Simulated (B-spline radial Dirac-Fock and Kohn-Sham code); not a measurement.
**How the binding energies of Es³⁶⁺ add up**

System: Es³⁶⁺ in the configuration [Kr] 4d10 4f14 5s2 5p1; nuclear rms radius 5.8505 fm (A = 252).

Input file task.json (cfg lists n, l and occupation; rrms is the nuclear radius in fm):

```json
{"items": [{
  "Z": 99,
  "q": 36,
  "cfg": [[1, 0, 2], [2, 0, 2], [2, 1, 6], [3, 0, 2], [3, 1, 6], [3, 2, 10], [4, 0, 2], [4, 1, 6], [4, 2, 10], [4, 3, 14], [5, 0, 2], [5, 1, 1]],
  "A": 252,
  "rrms": 5.8505,
  "do": ["binding"]
}]}
```

Command: `python xray_run.py task.json out`

The computed values come from a radial finite-basis atomic code: Dirac-Fock ΔSCF + Breit + QED. Correlation energy is missing from these numbers. Energies are counted from the vacuum level.

All terms are in eV, carry their sign (relaxation lowers the binding energy) and add up to the binding energy; ⟨r⟩ is the mean radius of the orbital in the initial state.

| subshell | −ε (Koopmans) | relaxation | Gaunt | retardation | QED | binding energy | ⟨r⟩ (bohr) |
| --- | --- | --- | --- | --- | --- | --- | --- |
| 1s | 140670.7 | -92.83 | -688.80 | 66.90 | -333.77 | 139622.2 | 0.012 |
| 2s | 28191.9 | -48.72 | -87.80 | 7.08 | -58.10 | 28004.3 | 0.050 |
| 2p1/2 | 27275.0 | -54.98 | -146.63 | 13.01 | -6.84 | 27079.6 | 0.040 |
| 2p3/2 | 21716.2 | -47.47 | -89.14 | 22.14 | -8.12 | 21593.6 | 0.051 |
| 3s | 8222.0 | -21.83 | -18.68 | 1.64 | -13.68 | 8169.4 | 0.131 |
| 3p1/2 | 7803.3 | -23.52 | -30.49 | 2.23 | -2.05 | 7749.4 | 0.123 |
| 3p3/2 | 6481.3 | -19.69 | -18.21 | 4.73 | -2.28 | 6445.8 | 0.143 |
| 3d3/2 | 5837.3 | -23.32 | -14.01 | 1.49 | 0.86 | 5802.4 | 0.123 |
| 3d5/2 | 5582.6 | -22.09 | -10.12 | 1.62 | 0.25 | 5552.3 | 0.128 |
| 4s | 3034.6 | -5.16 | -5.16 | 0.51 | -3.81 | 3021.0 | 0.281 |
| 4p1/2 | 2838.7 | -5.45 | -8.15 | 0.62 | -0.50 | 2825.3 | 0.279 |
| 4p3/2 | 2469.6 | -4.00 | -4.66 | 1.31 | -0.60 | 2461.7 | 0.314 |
| 4d3/2 | 2163.7 | -4.44 | -3.12 | 0.34 | 0.25 | 2156.8 | 0.306 |
| 4d5/2 | 2096.5 | -4.02 | -2.14 | 0.38 | 0.09 | 2090.8 | 0.316 |
| 4f5/2 | 1697.4 | -4.97 | -0.87 | 0.04 | 0.25 | 1691.8 | 0.296 |
| 4f7/2 | 1678.7 | -4.73 | -0.40 | 0.05 | 0.18 | 1673.8 | 0.301 |
| 5s | 1447.0 | -0.57 | -1.77 | 0.18 | -1.25 | 1443.6 | 0.536 |
| 5p | 1288.1 | -0.43 | -1.95 | 0.38 | -0.18 | 1285.9 | 0.596 |

For the deepest level, K (1s), the Breit terms make up -0.445 % of the binding energy, QED -0.239 % and orbital relaxation -0.066 %.

Going to the tabulated ground configuration of the next ion removes an electron from O2,3 (5p), computed at 1285.9 eV. NIST lists 1360 ± 70 eV as the ionisation energy of this species (theoretical), +74.07 eV from the computed value. Where a p, d or f shell is open in either ion the computed value averages over both j values and all terms, while the table refers to the lowest levels; that difference holds spin-orbit splitting (largest in heavy or highly charged ions), term energies where several electrons share open shells, and correlation, and it can reach 10 % or more.
